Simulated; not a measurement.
Species: the seaborgium ion Sg104+. Configuration: [He] (the NIST ground configuration).

Method: scalar-relativistic Kohn-Sham, LDA (Slater exchange, Perdew-Wang correlation), spin-unpolarised, spherical densities, finite nucleus; Fermi nuclear charge, rms radius 5.97 fm (estimated from 0.836 A^(1/3) + 0.57 fm); computed with a radial shooting solver on a logarithmic mesh with Libxc functionals.

Energy parts (eV):
total: -369804.25
kinetic: 570109.22
electron-nucleus: -942653.08
Hartree: 4895.78
exchange-correlation: -2156.17

Orbitals (lengths in bohr, moments of r in powers of bohr):
orbital  occ.  eigenvalue (eV)      <r>
1s          2        -182812.2  0.01083
2s          0        -47489.71  0.04401
2p          0        -40329.10  0.04238

The highest occupied level is 1s at -182812 eV. Summed over all electrons, <r^2> = 0.0003374 bohr^2, which gives a Langevin (diamagnetic) susceptibility term of -0.000267 x 10^-6 cm^3/mol. The electron density at the nucleus is 1.909e+07 e/bohr^3 (large components only). For comparison, the ionisation energy in NIST's Atomic Spectra Database is 182833 eV (theoretical). In exact Kohn-Sham theory the highest level is minus the ionisation energy, but local and semilocal functionals leave it too shallow, through self-interaction and a potential that decays too fast; potentials with the right tail come closer. The density falls to 0.001 e/bohr^3 at r = 0.09 bohr.

Beside tabulated values, note that scalar-relativistic runs lack spin-orbit coupling.

Run time: the calculation behind this needed 0.03 s on one thread (processor not recorded).
